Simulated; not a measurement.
Results of a calculation; reference values are marked as such.
Mean orbital radii <r> (bohr) of the neptunium ion Np61+, [Ar] 3d10 4s2 4p2, at several levels of relativity; Dirac values are averaged over j with weights 2j + 1. Spin-unpolarised spherical Kohn-Sham, PBE, point nucleus unless stated (finite: rms radius 5.7436 fm), a radial shooting solver on a logarithmic mesh with Libxc functionals. A level marked "c x" has the speed of light scaled by that factor and shares open shells by 2j + 1; other Dirac levels either fill j = l - 1/2 first or share by 2j + 1.

shell,non-rel.,scalar-rel.,"Dirac, 2j+1 shares","Dirac, c x 0.85","change of magnitude, last against first (%)"
1s,0.01626,0.01341,0.01342,0.01200,-26.18
2s,0.06787,0.05624,0.05544,0.04959,-26.93
2p,0.05722,0.05257,0.05172,0.04929,-13.86
3s,0.1654,0.1430,0.1423,0.1311,-20.75
3p,0.1565,0.1466,0.1449,0.1398,-10.64
3d,0.1352,0.1326,0.1325,0.1317,-2.59
4s,0.3157,0.2826,0.2820,0.2653,-15.98
4p,0.3100,0.2950,0.2928,0.2850,-8.05

Run times: 4 timed runs behind this took 0.1 to 0.14 s of wall time each, on one thread (processor not recorded).
